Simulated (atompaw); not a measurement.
**Scattering properties, PAW (atompaw) potential for Er (Z = 68)**

* Element: Er (Z = 68)
* Generator: atompaw 4.2.0.5
* Type: PAW
* Functional: LDA (PW92)
* Relativity: scalar-relativistic
* Frozen core: [Kr] 4d10
* Valence charge: 22
* Reference configuration: 4f11 5s2 5p6 5d1 6s2 6p0
* Partial waves: 5s (bound): rc 1.90 bohr; 6s (bound): rc 2.70 bohr; 5p (bound): rc 1.50 bohr; 6p (bound, empty): rc 2.30 bohr; 5d (bound): rc 2.70 bohr; 5d channel at 0.15 Ry: rc 2.70 bohr; 4f (bound): rc 0.95 bohr; 4f channel at 0.2 Ry: rc 0.95 bohr
* Local potential: troulliermartins scheme with l = 4 at 0 Ry, radius 2.40 bohr
* Core correction: smooth core density matched at 2.50 bohr
* Augmentation charge: besselshape compensation charge, radius 2.40 bohr; PAW radius 2.70 bohr; waves and projectors: custom polynom vanderbiltortho

The phase is arctan(r·u′/u) with u = r·R(r), unwrapped; energies in Ry, scanned from -6 to 5 Ry. A pole is an energy at which the radial function vanishes at the test radius. The pseudo phase is shifted by a multiple of π to meet the all-electron one at the reference energy, and phase errors are pseudo minus all-electron; the curves can meet again beyond the range given. Levels narrower than the energy grid can be missing from the lists of poles.

For each channel, where are the poles, and over which energies does the pseudopotential scatter like the atom?

```
channel  radius (bohr)  reference energy (Ry)  poles, all-electron  poles, pseudo  unbroken range about the reference energy with phases within 0.05 rad  phase error 1 Ry above the reference energy (rad)
      s           2.71                  -0.33          -4.07, 2.83    -4.07, 2.52                                                              below 3.2                                             -0.010
      p           2.71                  -0.10          -2.02, 4.39    -2.02, 4.11                                                        the whole range                                             -0.004
      d           2.71                  -0.17                 0.74           0.74                                                        the whole range                                             +0.000
      f           2.71                  -0.71          -0.68, 3.92    -0.68, 3.93                                                        the whole range                                             +0.000
```

Phases in the p channel:

```tsv
E (Ry)	all-electron	pseudo
-6.00	1.407	1.407
-5.76	1.402	1.402
-5.52	1.398	1.398
-5.28	1.393	1.393
-5.04	1.387	1.387
-4.80	1.381	1.380
-4.56	1.373	1.373
-4.32	1.365	1.365
-4.08	1.355	1.355
-3.84	1.343	1.343
-3.60	1.329	1.329
-3.36	1.309	1.309
-3.12	1.281	1.280
-2.88	1.233	1.232
-2.64	1.123	1.123
-2.40	0.540	0.539
-2.16	-1.383	-1.383
-1.92	-1.631	-1.631
-1.68	-1.711	-1.711
-1.44	-1.758	-1.758
-1.20	-1.794	-1.795
-0.96	-1.829	-1.829
-0.72	-1.865	-1.865
-0.48	-1.906	-1.906
-0.24	-1.957	-1.957
0.00	-2.024	-2.024
0.24	-2.116	-2.117
0.48	-2.256	-2.256
0.72	-2.480	-2.482
0.96	-2.848	-2.854
1.20	-3.354	-3.366
1.44	-3.808	-3.822
1.68	-4.101	-4.113
1.92	-4.278	-4.289
2.16	-4.391	-4.402
2.40	-4.468	-4.479
2.64	-4.525	-4.535
2.88	-4.567	-4.578
3.12	-4.601	-4.613
3.36	-4.629	-4.642
3.60	-4.652	-4.667
3.84	-4.673	-4.689
4.08	-4.691	-4.710
4.32	-4.708	-4.730
4.56	-4.723	-4.749
4.80	-4.738	-4.769
```

The atompaw run behind this took 40 s of wall time on one thread (processor not recorded).
